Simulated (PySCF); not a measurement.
C$_{5}$H$_{13}$GaO, singlet, geometry from GFN2-xTB (such geometries of metal compounds can be far from the true shape). Base run: CASSCF(4,6)/STO-3G (PySCF). In this minimal basis the base run ended on an open-shell singlet (two natural occupations near 1), not the closed shell expected for this molecule, Ga(Me)2(OiPr); every ΔE is measured from that solution.

PySCF was given this input:
```python
from pyscf import gto, scf, mcscf
import numpy

mol = gto.Mole()
mol.atom = '''
    Ga   -0.072132    0.444494    0.899043
    C    -0.832184   -1.074202    2.057094
    H    -1.782670   -1.423130    1.648303
    H    -0.997470   -0.740809    3.080742
    H    -0.138781   -1.917555    2.067667
    C     0.221400    2.424048    1.283703
    H     1.250817    2.690518    1.040404
    H     0.025825    2.659430    2.330163
    H    -0.440279    3.023929    0.656907
    O     0.496768    0.136300   -0.715820
    C     0.600231   -0.705054   -1.834176
    C    -0.378514   -0.250847   -2.916371
    C     0.344671   -2.162025   -1.451976
    H     1.626852   -0.612218   -2.222494
    H    -1.398144   -0.339453   -2.543940
    H    -0.267346   -0.859287   -3.810313
    H    -0.191575    0.790475   -3.167100
    H     1.045028   -2.462741   -0.673848
    H    -0.670092   -2.257538   -1.065410
    H     0.466158   -2.812849   -2.314500
'''
mol.basis = 'sto-3g'
mol.charge = 0
mol.spin = 0
mol.verbose = 4
mol.build()

mf = scf.RHF(mol)
mf.kernel()
mc = mcscf.CASSCF(mf, 6, 4)
mc.fix_spin_(ss=0.0)
mc.kernel()
occ = numpy.linalg.eigvalsh(mc.fcisolver.make_rdm1(mc.ci, mc.ncas, mc.nelecas))[::-1]
ss = mc.fcisolver.spin_square(mc.ci, mc.ncas, mc.nelecas)[0]
print('natural occupations', occ.round(4), ' <S^2>', round(ss, 4))
```

The base run was repeated with changes; each row names its change, and settings that it needs were set with it.

```
change                                            ΔE vs base (kcal/mol)            natural occupations  <S^2> of the state  core-seconds (rough)        outcome
------------------------------------------------  ---------------------  -----------------------------  ------------------  --------------------  -------------
base                                                              0.000  1.97 1.01 0.99 0.03 0.00 0.00                0.00                    20      converged
orbitals = fixed (CASCI); correction = SC-NEVPT2                 -183.1  2.00 2.00 0.00 0.00 0.00 0.00                0.00                     2      converged
active space = 6 electrons, 8 orbitals                                -                              -                   -                     -  not converged
conv_tol = 1e-5                                                   0.000  1.97 1.01 0.99 0.03 0.00 0.00                0.00                    20      converged
active space = 4 electrons, 3 orbitals                                -                              -                   -                     -  not converged
correction = SC-NEVPT2                                           -200.0  1.97 1.01 0.99 0.03 0.00 0.00                0.00                    20      converged
orbitals = fixed (CASCI)                                              …  2.00 2.00 0.00 0.00 0.00 0.00                0.00                     1      converged
active space = 6 electrons, 6 orbitals                                -                              -                   -                     -  not converged
solver = newton                                                       …                              …                0.00                    10      converged
active space = 4 electrons, 5 orbitals                            0.302       1.97 1.01 0.99 0.03 0.00                0.00                    20      converged
fix_spin_ = off                                                   0.000  1.97 1.01 0.99 0.03 0.00 0.00                0.00                    20      converged
```

Question: Fill in the missing entries.

Answer: 
- orbitals = fixed (CASCI), ΔE vs base (kcal/mol): 38.77
- solver = newton, ΔE vs base (kcal/mol): 19.33
- solver = newton, natural occupations: 1.98 1.97 0.03 0.02 0.00 0.00

The CASCI and Newton runs both give closed-shell solutions, so both ΔE values compare different states: the first is not orbital relaxation alone, and the second arises because the two solvers ended on different CASSCF solutions.

Active orbitals are taken around the Fermi level unless the row says otherwise; CASSCF can end in different local minima, and two programs can end on different orbitals. State-averaged rows give the lowest state.
